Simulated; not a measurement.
Values are calculated unless marked as measured or tabulated.
Dispersion coefficients C6 (hartree bohr^6) between ground-configuration atoms and ions, from the Casimir-Polder integral (3/pi) of alpha_A(iw) alpha_B(iw). Level of theory: non-relativistic Kohn-Sham, LB94 model potential, spin-unpolarised, spherical densities, point nucleus (a radial shooting solver on a logarithmic mesh with Libxc functionals). Response by self-consistent Sternheimer equations with the Hartree and adiabatic LDA kernel. For heavy and open-shell atoms this level of theory can miss by tens of per cent.

C6,V,V+,V2+,V3+,V4+,V5+,V6+
V,654.5,,,,,,
V+,154.2,43.81,,,,,
V2+,70.60,22.89,12.93,,,,
V3+,40.98,14.36,8.481,5.717,,,
V4+,28.31,10.31,6.217,4.249,3.182,,
V5+,22.01,8.122,4.937,3.392,2.548,2.042,
V6+,18.69,6.874,4.172,2.864,2.150,1.724,1.455

Static polarisabilities (bohr^3): V ([Ar] 3d3 4s2) 68.45, V+ ([Ar] 3d4) 11.81, V2+ ([Ar] 3d3) 4.241, V3+ ([Ar] 3d2) 2.204, V4+ ([Ar] 3d1) 1.453, V5+ ([Ar]) 1.113, V6+ ([Ne] 3s2 3p5) 0.9493. The combination rule 2 Ca Cb / ((alpha_b/alpha_a) Ca + (alpha_a/alpha_b) Cb) gives 4.233 for V4+-V3+, against 4.249 from the integral.

Cost: 7 timed runs behind this took 0.24 to 0.35 s of wall time each (median 0.29 s), on one thread (processor not recorded).
